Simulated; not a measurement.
Reactions of F₂GeH₄SSi (`F[SiH](F)[S][GeH3]`).

Calculated with an electronic-structure code (gas phase, PBE0-D4/def2-TZVP geometries, no zero-point term in ΔE). CCSD(T)/CBS adds triple-zeta CCSD(T) − MP2 to the extrapolated MP2 energy (def2 sets, frozen cores). This one scheme is used for every species. DFT in def2-TZVPP. For Ge, Se outer-core shells are correlated without core-valence functions, which leaves a few kJ/mol of doubt a bond. Scalar relativity is left out up to krypton. Each species was taken in one conformer, which may not be the lowest.

| reaction | B2PLYP (kJ/mol) |
| --- | --- |
| `F[SiH](F)[S][GeH3]` + `N[SiH](F)F` → `F[SiH](F)[NH][GeH3]` + `F[SiH](F)S` | 43 |
| `F[SiH](F)[S][GeH3]` + `CCC` → `CC(C)[SiH](F)F` + `[SH][GeH3]` | 74 |
| `F[SiH](F)[S][GeH3]` + `CC=N` → `C/C=[N]\[GeH3]` + `F[SiH](F)S` | 60 |
| `F[SiH](F)[S][GeH3]` + `C[SiH2]F` → `F[SiH2]C[SiH](F)F` + `[SH][GeH3]` | 57 |
| `F[SiH](F)[S][GeH3]` + `CC[SiH3]` → `C[CH]([SiH3])[GeH3]` + `F[SiH](F)S` | 69 |
| `F[SiH](F)[S][GeH3]` + H₂Se → `F[SiH](F)[SeH]` + `[SH][GeH3]` | 10 |
| `F[SiH](F)[S][GeH3]` + `[GeH3][SeH]` → `[GeH3][Se][GeH3]` + `F[SiH](F)S` | -9 |
| `F[SiH](F)[S][GeH3]` + `NC[SeH]` → `F[SiH](F)[SeH]` + `NC[S][GeH3]` | 6 |
| `F[SiH](F)[S][GeH3]` + H₂O → `O[SiH](F)F` + `[SH][GeH3]` | -58 |
| `F[SiH](F)[S][GeH3]` + `NC[SiH3]` → `N[CH]([SiH3])[GeH3]` + `F[SiH](F)S` | 71 |

Problem. Give the CCSD(T)/CBS values in the same order. (An estimate is asked.)

Solution. The calculation gave: 43, 73, 62, 57, 62, 12, -10, 4, -48, 65 kJ/mol.

Largest T1 diagnostic: 0.013, for `C/C=[N]\[GeH3]`.

Wall-clock times of runs on species here (3 to 14 atoms): PBE0-D4/def2-TZVPP single point (23 runs), 0.2 to 12 s each on 2 to 4 threads, plus one NVIDIA H100 GPU for 2 of the runs; PBE0-D4/def2-TZVP vibrational analysis (18 runs), 0.8 s to 2.6 min each on 2 to 4 threads, plus one NVIDIA H100 GPU for one of the runs. They ran on various AMD EPYC, Arm Neoverse and Intel Xeon processors (where recorded). Some hosts and some GPUs were shared, so the times are rough. The program was a development build.
